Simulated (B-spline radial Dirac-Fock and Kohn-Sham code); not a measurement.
**Anomalous scattering factors of Og, 6.4039 keV to 76 keV**

The computed values come from a radial B-spline solver: the dispersion relation over Dirac-Hartree-Slater subshell photoionisation cross sections, with the Kissel-Pratt high-energy constant (isolated atom, no bound-bound lines or fine structure). The forward scattering factor is f₀ + f′ + i f″.

The run's input, task.json:

```json
{"items": [{
  "Z": 118,
  "q": 0,
  "cfg": [[1, 0, 2], [2, 0, 2], [2, 1, 6], [3, 0, 2], [3, 1, 6], [3, 2, 10], [4, 0, 2], [4, 1, 6], [4, 2, 10], [4, 3, 14], [5, 0, 2], [5, 1, 6], [5, 2, 10], [5, 3, 14], [6, 0, 2], [6, 1, 6], [6, 2, 10], [7, 0, 2], [7, 1, 6]],
  "A": 295,
  "rrms": 6.1352,
  "do": "dispersion",
  "hv": [508.2, 589.3, 597.5, 654.8, 845.4, 864.1, 1000.0, 1253.6, 1486.9, 1852.0, 1872.0, 2000.0, 2274.0, 2984.4, 3376.0, 4000.0, 4082.0, 4226.0, 4510.9, 5243.0, 5414.7, 6000.0, 6005.0, 6403.9, 6718.0, 6735.0, 6930.3, 6991.0, 8047.8, 9251.7, 9552.0, 12000.0, 12620.0, 15000.0, 17479.3, 22162.9, 24209.8, 30000.0, 31910.0, 35420.0, 40000.0, 43280.0, 67510.0, 76000.0]
}]}
```

Command: `python xray2_run.py task.json out`

Edges near this range: L1 46563.0 eV, L2 45741.6 eV, L3 30838.7 eV, M1 12688.2 eV, M2 12210.5 eV, M3 8565.1 eV, M4 7737.1 eV, M5 7159.6 eV.

```
hν (eV)   λ (Å)   f′ (e)  f″ (e)
 6403.9   1.936  -20.546  13.249
   6718   1.846  -22.805  12.375
   6735   1.841  -22.971  12.330
 6930.3   1.789  -25.548  11.836
   6991   1.773  -26.820  11.689
 8047.8   1.541  -20.570  27.058
 9251.7   1.340  -12.289  25.433
   9552   1.298  -10.951  24.193
  12000   1.033   -7.289  16.769
  12620  0.9824   -7.202  16.243
  15000  0.8266   -5.323  13.048
17479.3  0.7093   -5.042  10.367
22162.9  0.5594   -5.488   7.242
24209.8  0.5121   -5.894   6.338
  30000  0.4133   -9.040   4.584
  31910  0.3885   -8.260   9.132
  35420  0.3500   -5.925   7.698
  40000  0.3100   -5.462   6.291
  43280  0.2865        ?       ?
  67510  0.1837   -2.799   5.009
  76000  0.1631   -2.600   4.209
```

Task: What are f′ and f″ at 43280 eV?

Result: f′ = -5.948 and f″ = 5.513 electrons. By the optical theorem f″ corresponds to a photoabsorption cross section 2 rₑ λ f″ = 8900 b.
